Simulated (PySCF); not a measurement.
This PySCF input asks for the NMR shieldings of `O1CC[C@@H](F)[SiH2]1`, C$_{3}$H$_{7}$FOSi; the geometry comes from GFN2-xTB.

```python
import basis_set_exchange as bse
import numpy as np
from pyscf import gto, dft
from pyscf.prop import nmr

atoms = """
F     0.035182   -1.014938   -1.823652
C     0.071176   -1.058060   -0.432290
C    -1.100317   -0.262479    0.130453
C    -0.659246    1.201699    0.184455
O     0.695447    1.260595    0.579232
Si    1.585997   -0.053255    0.206236
H     0.002865   -2.117145   -0.176896
H    -1.997351   -0.379632   -0.477429
H    -1.300788   -0.618805    1.141617
H    -0.757232    1.663757   -0.803144
H    -1.241987    1.779702    0.905812
H     2.514921    0.205945   -0.882868
H     2.146945   -0.606898    1.430746
"""
names = dict.fromkeys(["F", "C", "O", "Si", "H"], "pcSseg-1")
basis = {el: gto.basis.parse(bse.get_basis(n, elements=[el], fmt="nwchem")) for el, n in names.items()}
mol = gto.M(atom=atoms, basis=basis, charge=0, verbose=0)
mf = dft.RKS(mol, xc="PBE0")
mf.grids.level = 2
mf.grids.alignment = dft.numint.BLKSIZE   # the property module wants whole blocks of grid points
mf.conv_tol = 1e-9
mf.kernel()

calc = nmr.RKS(mf)   # GIAO
C = mf.mo_coeff
Co = C[:, mf.mo_occ > 0]
resp = mf.gen_response(singlet=True, hermi=2)
def vind(x):   # induced exchange potential for any number of trial vectors
    d = np.einsum("pi,xij,qj->xpq", C, 2 * x.reshape(-1, C.shape[1], Co.shape[1]), Co, optimize=True)
    return np.einsum("xpq,pi,qj->xij", resp(d - d.transpose(0, 2, 1)), C, Co, optimize=True).ravel()
mo1, _ = nmr.rhf.solve_mo1(calc, with_cphf=vind)
sigma = calc.kernel(mo1)
for i, s in enumerate(sigma):   # ppm
    w = np.linalg.eigvalsh((s + s.T) / 2)
    print("%2d %-2s iso %8.1f  s11 %8.1f  s22 %8.1f  s33 %8.1f" % (i, mol.atom_pure_symbol(i), w.mean(), *w))
```

Problem. What are the results?

Solution. 
```
 0 F  iso    417.0  s11    355.5  s22    425.7  s33    469.7
 1 C  iso     93.8  s11     54.7  s22     78.8  s33    147.8
 2 C  iso    147.6  s11    135.3  s22    148.9  s33    158.7
 3 C  iso    115.8  s11     71.8  s22    107.1  s33    168.4
 4 O  iso    310.6  s11    254.1  s22    299.6  s33    378.1
 5 Si iso    351.1  s11    299.9  s22    333.0  s33    420.5
 6 H  iso     26.5  s11     22.5  s22     26.6  s33     30.3
 7 H  iso     29.4  s11     26.1  s22     27.0  s33     35.2
 8 H  iso     30.0  s11     25.4  s22     27.9  s33     36.7
 9 H  iso     27.4  s11     22.7  s22     26.3  s33     33.1
10 H  iso     27.2  s11     22.2  s22     26.4  s33     33.0
11 H  iso     26.7  s11     23.5  s22     24.3  s33     32.1
12 H  iso     26.7  s11     23.1  s22     24.3  s33     32.7
```

These numbers come from an equivalent density-fitted implementation of the same equations, which agrees with the script to about 0.01 ppm for H and up to a few tenths of a ppm for heavy atoms, so last digits may differ.

Problem. Turn these shieldings into chemical shifts. Scale: CFCl3 for ¹⁹F (170.95 ppm); ¹³C (186.93 ppm), ²⁹Si (349.16 ppm), ¹H (31.72 ppm) against TMS; ¹⁷O (336.08 ppm) against H2O (reference shieldings calculated alike).

Solution. Averaging equivalent atoms: F 0: -246.0; C 1: 93.2; C 3: 71.2; C 2: 39.3; O 4: 25.5; Si 5: -2.0; H 6: 5.25; H 11: 5.06; H 12: 4.99; H 10: 4.48; H 9: 4.33; H 7: 2.28; H 8: 1.73 ppm. Unscaled 19F shifts against computed CFCl3 carry errors that often reach 10 to 50 ppm. Experimental scales use liquid or dissolved standards, which lie at an offset from isolated H2O (liquid H2O: subtract about 36 ppm).

Size and cost of the density-fitted run: 144 basis functions, 14 s wall time on 1 thread of an Arm Neoverse V1, shared host; peak memory 0.7 GiB.
